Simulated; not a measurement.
Question: The mean radii <r> (bohr) of the occupied orbitals of an atom or ion are listed with their occupations. Method: scalar-relativistic Kohn-Sham, r2SCAN, spin-polarised, spherical densities, finite nucleus; meta-GGA in the generalised Kohn-Sham scheme; Fermi nuclear charge, rms radius of each element as measured or else 0.836 A^(1/3) + 0.57 fm; computed with a radial shooting solver on a logarithmic mesh with Libxc functionals.

| orbital | occ. | <r> |
|---|---|---|
| 1s up | 1 | 0.01260 |
| 1s down | 1 | 0.01260 |
| 2s up | 1 | 0.05265 |
| 2s down | 1 | 0.05262 |
| 2p up | 3 | 0.04975 |
| 2p down | 3 | 0.04971 |
| 3s up | 1 | 0.1324 |
| 3s down | 1 | 0.1325 |
| 3p up | 3 | 0.1361 |
| 3p down | 3 | 0.1363 |
| 3d up | 5 | 0.1229 |
| 3d down | 2 | 0.1231 |

Name the element and its charge. Open shells, if any, are filled with parallel spins first.

Answer: Z = 97, berkelium, charge +72: Bk72+ in [Ar] 3d7. The 1s radius gives Z: for a bare nucleus <r> = (2 gamma + 1)/(2Z) with gamma = sqrt(1 - (Z/c)^2), 0.01244 bohr for Z = 97, and screening makes it slightly larger (0.01260 here). The occupations add up to 25, and the charge is Z minus that.

Time and hardware: the calculation behind this needed 0.15 s (wall time) on one thread (processor not recorded).
